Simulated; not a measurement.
Reactions of C₂H₆BFSe, SMILES `C[Se]BCF`.

Calculated with an electronic-structure code (gas phase, PBE0-D4/def2-TZVP geometries, no zero-point term in ΔE). CCSD(T)/CBS adds triple-zeta CCSD(T) − MP2 to the extrapolated MP2 energy (def2 sets, frozen cores). This one scheme is used for every species. Double bonds are as drawn, so ΔE can hold a change between cis and trans. Functionals use def2-TZVPP. For Ga, Se outer-core shells are correlated without core-valence functions, which leaves a few kJ/mol of doubt a bond. Scalar relativity is left out up to krypton. Each species was taken in one conformer, which may not be the lowest.

| reaction | B2PLYP (kJ/mol) | CCSD/CBS(def2) (kJ/mol) | PBE-D4 (kJ/mol) | ωB97M-V (kJ/mol) | CCSD(T)/CBS(def2) (kJ/mol) |
| --- | --- | --- | --- | --- | --- |
| `C[Se]BCF` + `[SiH3]/C=C/[SiH3]` → `C[Se]B[SiH3]` + `FC/C=C/[SiH3]` | 17 | 17 | 8 | 19 | 15 |
| `C[Se]BCF` + H–F → `C[Se]BF` + `CF` | -138 | -128 | -126 | -132 | -126 |
| `C[Se]BCF` + `[AlH3]` → `C[Se][BH][AlH2]` + `CF` | 9 | 6 | -1 | 13 | 4 |
| `C[Se]BCF` + `CBF` → `C[Se]BF` + `CBCF` | 18 | 19 | 17 | 17 | 20 |
| `C[Se]BCF` + SiH₄ → `C[Se]B[SiH3]` + `CF` | 2 | 0 | -6 | 7 | -2 |
| `C[Se]BCF` + `N#CO` → `N#COCF` + `B[Se]C` | 41 | 46 | 46 | 45 | 45 |
| `C[Se]BCF` + `NB(F)F` → `NBCF` + `C[Se]B(F)F` | -6 | -3 | -8 | -8 | -4 |
| `C[Se]BCF` + `C[B](N)[GaH2]` → `C[Se][B](N)[GaH2]` + `CBCF` | 15 | 13 | 15 | 13 | 14 |

Largest T1 diagnostic: 0.014, for `N#CO`.

Wall times of runs on species here (2 to 12 atoms): PBE-D4/def2-TZVPP single point (20 runs), 0.2 to 5.5 s each on 2 to 4 threads, plus one NVIDIA H100 GPU for one of the runs; PBE0-D4/def2-TZVP vibrational analysis (17 runs), 1.2 s to 5.3 min each on 2 to 4 threads, plus one NVIDIA H100 GPU for 2 of the runs. They ran on various AMD EPYC, Arm Neoverse and Intel Xeon processors (where recorded). Some hosts and some GPUs were shared, and the program was a development build.
